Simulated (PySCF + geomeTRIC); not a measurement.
All values below come from BP86-D3(BJ)/def2-SVP in PySCF + geomeTRIC. fastk is a local helper that only speeds up exchange builds. No frequencies were computed at this level; a stability line speaks of the orbitals, not of the geometry.

```python
import json, numpy as np
from pyscf import gto, dft
from fastk import lowrank_exchange
atoms = """
Ti     0.000004     0.000003    -0.000003
Cl     1.636870     1.192343     0.595305
Cl    -1.500621     1.229679    -0.831534
Cl     0.639007    -1.402936    -1.441825
Cl    -0.775257    -1.019087     1.678055
"""
def scf(charge, spin, dm0=None):
    mol = gto.M(atom=atoms, basis='def2-svp', ecp={}, charge=charge, spin=spin, verbose=3, max_memory=3780)
    mf = dft.KS(mol, xc='bp86').density_fit(auxbasis="def2-universal-jkfit")
    mf.disp = 'd3bj'
    mf.grids.level = 3
    mf.conv_tol = 1e-8
    mf.max_cycle = 120
    mf.level_shift = 0.25
    mf.kernel(dm0)
    if not mf.converged:
        mf = mf.newton().run(mf.mo_coeff, mf.mo_occ).undo_soscf()
    return mf
mf = scf(0, 0)
from pyscf.geomopt.geometric_solver import kernel as optimize
path = []
done, mol = optimize(mf, maxsteps=120, assert_convergence=False, callback=lambda env: path.append((env["energy"], bool(env["g_scanner"].converged))))
res = dict(converged=bool(done and path[-1][1]), energy=path[-1][0], path=[e for e, c in path], xyz=mol.atom_coords(unit="Angstrom").tolist(), nao=mol.nao)
json.dump(res, open("result.json", "w"))
```

Output:

```
converged SCF energy = -2690.1720109936
Geometry optimization cycle 1
converged SCF energy = -2690.17201093905
cycle 1: E = -2690.17201094  dE = -2690.17  norm(grad) = 0.0504643
Geometry optimization cycle 2
converged SCF energy = -2690.17761636435
cycle 2: E = -2690.17761636  dE = -0.00560543  norm(grad) = 0.00577886
Geometry optimization cycle 3
converged SCF energy = -2690.17770205562
cycle 3: E = -2690.17770206  dE = -8.56913e-05  norm(grad) = 0.000742495
Geometry optimization cycle 4
converged SCF energy = -2690.17770349571
cycle 4: E = -2690.1777035  dE = -1.44009e-06  norm(grad) = 0.000100858
Geometry optimization cycle 5
converged SCF energy = -2690.17770352665
cycle 5: E = -2690.17770353  dE = -3.09492e-08  norm(grad) = 0.000251726
<class 'geometric.internal.Distance'> : 4
<class 'geometric.internal.Angle'> : 6
<class 'geometric.internal.TranslationX'> : 1
<class 'geometric.internal.TranslationY'> : 1
<class 'geometric.internal.TranslationZ'> : 1
<class 'geometric.internal.RotationA'> : 1
<class 'geometric.internal.RotationB'> : 1
<class 'geometric.internal.RotationC'> : 1
Step    0 : Gradient = 2.257e-02/2.528e-02 (rms/max) Energy = -2690.1720109391
Step    1 : Displace = 4.881e-02/5.493e-02 (rms/max) Trust = 1.000e-01 (=) Grad = 2.584e-03/2.914e-03 (rms/max) E (change) = -2690.1776163643 (-5.605e-03) Quality = 1.077
Step    2 : Displace = 6.326e-03/7.320e-03 (rms/max) Trust = 1.414e-01 (+) Grad = 3.321e-04/3.904e-04 (rms/max) E (change) = -2690.1777020556 (-8.569e-05) Quality = 1.105
Step    3 : Displace = 9.875e-04/1.223e-03 (rms/max) Trust = 2.000e-01 (+) Grad = 4.510e-05/6.851e-05 (rms/max) E (change) = -2690.1777034957 (-1.440e-06) Quality = 0.735
Step    4 : Displace = 3.294e-04/4.201e-04 (rms/max) Trust = 2.000e-01 (=) Grad = 1.126e-04/1.410e-04 (rms/max) E (change) = -2690.1777035267 (-3.095e-08) Quality = 0.052
Converged! =D
```

Cost: around 80 core-seconds (rough).
